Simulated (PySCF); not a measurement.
**`F[C@@H]1[SiH2]C[C@@H]1S[SiH3]`, C₃H₉FSSi₂**

Geometry (Å), atoms numbered from 1 in this order:
```xyz
16

F     0.2824   -0.2190   -1.5931
C    -0.5186   -0.6955   -0.5720
Si   -2.1872    0.1573   -0.1082
C    -1.3543   -0.3150    1.5491
C     0.0078   -0.4524    0.8492
S     0.9007    1.1371    1.0109
Si    2.5995    0.8574   -0.2776
H    -0.6109   -1.7724   -0.7560
H    -2.2224    1.5762   -0.4253
H    -3.3812   -0.5838   -0.5047
H    -1.6842   -1.2709    1.9547
H    -1.3408    0.4073    2.3601
H     0.6626   -1.2338    1.2403
H     2.8329   -0.5789   -0.3333
H     2.3376    1.4538   -1.5762
H     3.6685    1.5415    0.4382
```

Method: TDDFT B3LYP/def2-SVPD circular dichroism and optical rotation, one conformer, gas phase in PySCF 2.14.0. Geometry: GFN2-xTB.

The molecule is flexible and this is one conformer; a measurement averages over conformers. States above about 6.6 eV (minus the energy of the highest occupied orbital) lie near or above the ionisation threshold and depend on the basis.

Q: Draw the ECD and absorption spectra from the lowest 12 states, each a Gaussian of half-width 0.2 eV at 1/e height.

A: 
```csv
E (eV),λ (nm),Δε (L mol⁻¹ cm⁻¹),ε (L mol⁻¹ cm⁻¹)
4.78,259,-0.01,0.681
4.93,251,-0.26,16.6
5.08,244,-2.11,136
5.23,237,-6.46,442
5.38,230,-8.98,995
5.53,224,-4.71,1790
5.68,218,+1.50,1480
5.83,213,+6.00,682
5.98,207,+18.06,986
6.13,202,+20.56,1110
6.28,197,+5.96,538
6.43,193,-1.68,737
6.58,188,+7.15,1830
6.73,184,+14.96,2750
6.88,180,-3.06,3940
```
Δε uses R in velocity form, ε uses f in length form. Only the states computed contribute, so the short-wavelength end is incomplete.

Timing: the PySCF run behind this (16 atoms in its input) took 1.9 min of wall time on one thread of Arm Neoverse V2, with a peak memory of 0.99 GiB. The host was shared, so the time is rough.
